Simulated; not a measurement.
The numbers below are computed, except where a source is named.
All-electron atom: Ts in [Rn] 5f14 6d10 7s2 7p3 7d2 (a chosen configuration; the ground configuration is not known).

Level of theory: Dirac Kohn-Sham, B86b exchange with PBE correlation, spin-unpolarised, spherical densities, finite nucleus; open shells fill j = l - 1/2 first; Fermi nuclear charge, rms radius 6.13 fm (estimated from 0.836 A^(1/3) + 0.57 fm) (a radial shooting solver on a logarithmic mesh with Libxc functionals).

Energy parts (Ry):
total: -107058.4048
kinetic: 161608.7083
electron-nucleus: -304506.7433
Hartree: 37387.2604
exchange-correlation: -1547.6302

Orbitals (lengths in bohr, moments of r in powers of bohr; <r^-3> diverges for s and p1/2):
| orbital | occ. | eigenvalue (Ry) | <1/r> | <r^-3> | <r> |
|---|---|---|---|---|---|
| 1s1/2 | 2 | -15891.98 | 209.6 | - | 0.008990 |
| 2s1/2 | 2 | -3303.700 | 57.22 | - | 0.03680 |
| 2p1/2 | 2 | -3236.965 | 58.87 | - | 0.02800 |
| 2p3/2 | 4 | -2205.890 | 30.32 | 88090 | 0.04237 |
| 3s1/2 | 2 | -895.4922 | 19.72 | - | 0.09839 |
| 3p1/2 | 2 | -859.2121 | 20.01 | - | 0.09028 |
| 3p3/2 | 4 | -607.9361 | 12.43 | 24490 | 0.1159 |
| 3d3/2 | 4 | -547.5883 | 12.33 | 4451 | 0.09851 |
| 3d5/2 | 6 | -507.3276 | 11.33 | 2836 | 0.1053 |
| 4s1/2 | 2 | -262.5493 | 8.309 | - | 0.2113 |
| 4p1/2 | 2 | -243.9221 | 8.304 | - | 0.2060 |
| 4p3/2 | 4 | -171.2577 | 5.747 | 7339 | 0.2521 |
| 4d3/2 | 4 | -141.5863 | 5.579 | 1316 | 0.2430 |
| 4d5/2 | 6 | -130.4839 | 5.218 | 805.4 | 0.2548 |
| 4f5/2 | 6 | -91.69680 | 5.011 | 222.3 | 0.2337 |
| 4f7/2 | 8 | -88.38308 | 4.877 | 199.3 | 0.2392 |
| 5s1/2 | 2 | -72.05342 | 3.840 | - | 0.4151 |
| 5p1/2 | 2 | -63.39731 | 3.761 | - | 0.4191 |
| 5p3/2 | 4 | -41.91917 | 2.774 | 2166 | 0.5071 |
| 5d3/2 | 4 | -29.13085 | 2.577 | 356.8 | 0.5307 |
| 5d5/2 | 6 | -26.19835 | 2.428 | 213.7 | 0.5555 |
| 6s1/2 | 2 | -15.33108 | 1.750 | - | 0.8250 |
| 6p1/2 | 2 | -11.97373 | 1.650 | - | 0.8674 |
| 5f5/2 | 6 | -10.88826 | 2.092 | 46.51 | 0.6199 |
| 5f7/2 | 8 | -10.21608 | 2.037 | 41.05 | 0.6343 |
| 6p3/2 | 4 | -6.95333 | 1.229 | 477.3 | 1.081 |
| 6d3/2 | 4 | -2.91679 | 1.000 | 57.81 | 1.306 |
| 6d5/2 | 6 | -2.45665 | 0.9324 | 32.88 | 1.390 |
| 7s1/2 | 2 | -2.15277 | 0.7073 | - | 1.861 |
| 7p1/2 | 2 | -1.28783 | 0.6085 | - | 2.140 |
| 7p3/2 | 1 | -0.64577 | 0.4343 | 53.65 | 2.898 |
| 7d3/2 | 2 | -0.08596 | 0.2129 | 1.610 | 5.885 |
| 7d5/2 | 0 | -0.07369 | 0.1957 | 0.8522 | 6.353 |

The highest occupied level is 7d3/2 at -1.170 eV. Summed over all electrons, <r^2> = 152.6 bohr^2, which gives a Langevin (diamagnetic) susceptibility term of -121 x 10^-6 cm^3/mol. The electron density at the nucleus is 5.553e+07 e/bohr^3. The density falls to 0.001 e/bohr^3 at r = 5.46 bohr.

Timing: the calculation behind this took 0.31 s on one thread (processor not recorded).
